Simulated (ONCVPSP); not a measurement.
**polonium: ONCV pseudisation with LDA (Perdew-Zunger), scalar-relativistic reference atom.**

```json
{"Element": "Po (Z = 84)", "Generator": "ONCVPSP 4.0.1", "Type": "optimised norm-conserving Vanderbilt (ONCV)", "Functional": "LDA (Perdew-Zunger)", "Relativity": "scalar-relativistic", "Frozen core": "[Xe] 4f14", "Valence charge": "16", "Reference configuration": "5d10 6s2 6p2.5 (charge +1.5)", "Partial waves": "6s: rc 1.75 bohr, ncon 4, nbas 9, qcut 3.1 1/bohr, 1 projector; 6p: rc 2.30 bohr, ncon 4, nbas 7, qcut 2.9 1/bohr, 1 projector; 5d: rc 1.50 bohr, ncon 4, nbas 8, qcut 9.1 1/bohr, 2 projectors, debl 2.6 Ha", "Local potential": "polynomial inside 1.40 bohr (lpopt 5, dvloc0 -1 Ha)", "Core correction": "Teter function, fcfact 2.5, rcfact 1.8"}
```

Poles of the logarithmic derivatives, all-electron (AE) and pseudo (PS). s: poles at 2.1 (AE) and 1.3 (PS) Ha. p: poles at 0.8 (AE) and -2.3, 0.8, 4.9 (PS) Ha. d: poles at -0.5 (AE) and -0.5 (PS) Ha. Test radii: s 1.77, p 2.33, d 1.53 bohr.

- Cutoffs needed: 37 Ha and 72 Ha (the cutoffs (Ha) at which the residual kinetic energy of the hardest occupied pseudo-wave falls to 1 and 0.1 mHa per electron)
- Ghost test: ghosts flagged at negative energy: s at -175.3 eV, p at -61.8 eV; no localised positive-energy state flagged; a true bound ghost makes a file unfit for plane-wave use
- Largest excitation error: -6.2 meV (all-electron minus pseudo) for 5d10 6s2 6p2, out of 4 test configurations
- rms error of d²Exc/dni dnj: 4.64 mHa without and 1.20 mHa with the model core

Cost: the ONCVPSP run behind this took 3.3 s (wall time) on one thread (processor not recorded).
